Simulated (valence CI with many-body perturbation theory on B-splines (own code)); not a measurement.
Values are calculated unless marked as measured or tabulated.
**Mt CIV: what the settings do**

Method: relativistic CI+MBPT: four valence electrons over a frozen Dirac-Fock core [He], a basis of 6 s, 6 p, 5 d, 3 f, 1 g functions for each j, with the one-electron correlation potential Σ1, the two-electron term Σ2, the three-electron term Σ3, Breit, model QED; selected CI, second order for the rest (own B-spline code, finite nucleus).

The last digits are not significant, and no measured levels were compared; by estimate large intervals hold to a few tenths of a per cent, small ones and those within an open d or f shell to about a per cent.

The reference run has the lowest level (2s^2 2p1/2^2) J=0 and an ionisation energy of 48549.9 eV. Its largest variational space holds 7328 state functions.

Levels are named by their leading jj configuration (3d3/2^4 stands for four electrons in 3d with j = 3/2), which in mixed levels can hold well under half, so a name can repeat and another be missing. Letters in brackets count levels of one name in rising energy.

Changed runs:
A. highest l with Σ1, explicit Σ2 and valence Breit (higher l get mean screening factors) 3 → 0
B. QED terms on → off; orbitals per symmetry with explicit Σ2 and valence Breit (the others get mean screening factors) 5 → 2
C. screening of Σ1 on → off
D. correlating orbitals by l 3 3 3 2 1 → 0 0 0 0 0 (bad on purpose)

Excitation energies of the reference run in eV, and shifts in cm⁻¹:

```csv
Level,Reference,A,B,C,D
(2s^2 2p1/2 2p3/2) J=1,9635,+140057,+18100,+4.0,-27846
(2s^2 2p1/2 2p3/2) J=2,9645,+359895,+17072,+4.0,-27377
(2s 2p1/2^2 2p3/2) J=2,10187,+29244,+613204,-0.3,-22486
(2s 2p1/2^2 2p3/2) J=1,10345,-97629,+616129,-0.4,-16072
(2s^2 2p3/2^2) J=2,19392,+236731,+49126,+7.9,-42698
(2s^2 2p3/2^2) J=0,19508,-15638,+52432,+7.9,-39914
(2s 2p1/2 2p3/2^2) J=2 [a],19801,+54878,+636303,+3.7,-45130
(2s 2p1/2 2p3/2^2) J=3,19839,+449204,+633560,+3.6,-43925
(2s 2p1/2 2p3/2^2) J=0,19988,-181911,+641530,+3.6,-36612
(2s 2p1/2 2p3/2^2) J=2 [b],20021,+205918,+637568,+3.6,-36562
(2s 2p1/2 2p3/2^2) J=1 [a],20024,+17874,+638111,+3.6,-38179
(2s 2p1/2 2p3/2^2) J=1 [b],20029,+23958,+639148,+3.6,-37155
Ionisation energy (eV),48549.9,+51.5,+18.3,-0.0002,-5.9
```

Cost: 5 timed runs behind this needed 4.5 to 8.6 s of wall time each (median 6.8 s), on one thread of Arm Neoverse N1. The hosts were shared, so the times are rough.
